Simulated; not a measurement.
Program: an electronic-structure code. Geometries: PBE0-D4/def2-TZVP. ΔE: electronic, gas phase. CCSD(T)/CBS is the MP2 limit (def2-TZVPP, def2-QZVPP) plus CCSD(T) − MP2 in def2-TZVPP, frozen cores. This one scheme is used for every species. Functionals use def2-TZVPP. Each species was taken in one conformer, which may not be the lowest. Close contacts that the SMILES don't draw, and that count in the energies: H···Al 2.01 Å in `B[CH](B)[AlH2]`.

`B[CH](B)[AlH2]` + `BN` → `B[CH]([AlH2])BN` + BH₃  (formal exchange of groups at a C–B bond)

```tsv
level	ΔE (kJ/mol)
r2SCAN-D4	34.7
HF/def2-QZVPP	20.3
```

**Question.** What does CCSD(T)/CBS give? (Best estimate.)

**Answer.** The program gave: +32.2 kJ/mol. The listed levels differ from it by 2.5, -11.9 kJ/mol.

Largest T1 diagnostic among the species: 0.014.

The D4 term adds −3.8 kJ/mol with B3LYP and −2.4 kJ/mol with PBE0; it sums over pairs of atoms, weighted by their polarisabilities, and B3LYP, whose exchange is more repulsive, gets the larger term. In def2-TZVPP, CCSD(T) changes the Hartree–Fock value by +10.6 kJ/mol (the triples alone add +1.9 kJ/mol) and MP2 changes it by +9.3 kJ/mol.

B3LYP here is the variant with VWN-RPA as its local correlation; programs differ in this.

CCSD(T)/CBS has its own doubt, a few kJ/mol and more with outer-core shells, so smaller differences from it don't rank the levels.

Wall-clock times of runs on species here (4 to 13 atoms): PBE0-D4/def2-TZVPP single point (4 runs), 0.45 to 5.5 s each; CCSD(T)/def2-TZVPP single point (4 runs), 0.85 s to 7.7 min each. They ran on 2 to 4 threads of AMD EPYC 7R43 or Arm Neoverse V1 (where recorded). Some hosts were shared, and the program was a development build.
